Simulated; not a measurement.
Ideal-gas functions of `[PH2][Al]1[BH][CH2]1` at 800 K and 1 bar, from a frequency run at PBE0-D4/def2-TZVP.

Molar mass 85.82 g/mol, point group C1 (symmetry number 1), electronic degeneracy 1, moments of inertia 31.573, 240.713, 268.393 u Å². Harmonic wavenumbers (cm⁻¹, unscaled): 87, 121, 141, 240, 332, 396, 532, 614, 675, 734, 787, 833, 972, 1085, 1234, 1554, 2387, 2400, 2725, 2893, 3117.

Use S(trans) = R[1.5 ln M + 2.5 ln T − 1.1517]; rotational temperatures θ = 24.2544 K / I; S(rot) = R[ln(√π/σ · √(T³/θAθBθC)) + 1.5]; for each mode x = 1.438777 ν̃/T, S = R[x/(eˣ − 1) − ln(1 − e⁻ˣ)] and H = RT x/(eˣ − 1); 1 cm⁻¹ = 0.0119627 kJ/mol; R = 8.31446 J/(mol·K).

Q: By hand: the entropy, in J/(mol·K).

A: Translation 184.9. Rotation: θ = 0.7682, 0.1008, 0.0904 K, giving 121.2. Vibration, mode by mode: 23.75, 21.01, 19.74, 15.36, 12.72, 11.31, 8.99, 7.90, 7.19, 6.58, 6.09, 5.69, 4.65, 3.96, 3.21, 2.04, 0.61, 0.60, 0.37, 0.29, 0.20, in all 162.3. Electronic 0.0. Sum 468.4 J/(mol·K).

Q: By hand: H − E and G − E in kJ/mol, counted from the electronic energy.

A: Zero-point energy ½ × 23859 × 0.0119627 = 142.7; thermal vibration 61.8; translation, rotation and pV give 4 RT = 26.6. H − E = 231.1 kJ/mol, and G − E = 231.1 − 800 × 468.4/1000 = -143.6 kJ/mol.

Vibration gives 35 % of the entropy, 64.5 J/(mol·K) of it from the modes under 150 cm⁻¹: soft modes count most, and the harmonic formula is weakest for them. The sum counts one conformer and one mirror image; others add a mixing term.

Wall times of runs on this molecule (9 atoms): PBE0-D4/def2-TZVP relaxation, 67 s; PBE0-D4/def2-TZVP vibrational analysis, 3.2 min. They ran on 2 threads of Intel Xeon Platinum 8175M. The hosts were shared, and the program was a development build.
